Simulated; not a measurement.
Reaction (silylene formation by 1,1-elimination): `C=C([SiH3])[SiH2]O` → `C=C[SiH3]` + `O[SiH]`

Calculated with an electronic-structure code (gas phase, PBE0-D4/def2-TZVP geometries, no zero-point term in ΔE). CCSD(T)/CBS adds triple-zeta CCSD(T) − MP2 to the extrapolated MP2 energy (def2 sets, frozen cores). This one scheme is used for every species. Functionals use def2-TZVPP. Each species was taken in one conformer, which may not be the lowest.

```csv
level,ΔE (kcal/mol)
PBE0-D4,48.4
ωB97X-V,48.0
r2SCAN,49.0
HF/def2-QZVPP,43.0
```

Task: What does CCSD(T)/CBS give? (An estimate is asked.)

Result: Computed: +46.4 kcal/mol. The listed levels differ from it by 2.0, 1.6, 2.6, -3.4 kcal/mol.

Largest T1 diagnostic among the species: 0.016.

The D4 term adds +4.5 kcal/mol with B3LYP and +2.5 kcal/mol with PBE0; it sums over pairs of atoms, weighted by their polarisabilities, and B3LYP, whose exchange is more repulsive, gets the larger term. From PBE to PBE0 (25 % exact exchange), in def2-TZVPP and without D4, ΔE moves by +3.7 kcal/mol. In def2-TZVPP, CCSD(T) changes the Hartree–Fock value by +2.0 kcal/mol (the triples alone add +0.7 kcal/mol) and MP2 changes it by +6.5 kcal/mol.

B3LYP here is the variant with VWN-RPA as its local correlation; programs differ in this.

CCSD(T)/CBS has its own doubt, a few kJ/mol and more with outer-core shells, so smaller differences from it don't rank the levels.

Wall times of runs on species here (4 to 13 atoms): PBE0-D4/def2-TZVPP single point (3 runs), 0.3 to 3.2 s each on 2 to 4 threads; CCSD(T)/def2-QZVPP single point, 8.5 s on 4 threads; MP2/def2-QZVPP single point (2 runs), 12 to 25 s each on 2 to 4 threads; PBE0-D4/def2-TZVP vibrational analysis (2 runs), 6 to 65 s each on 2 to 4 threads. The processor was Arm Neoverse V2 (where recorded). Some hosts were shared with other jobs. The program was a development build.
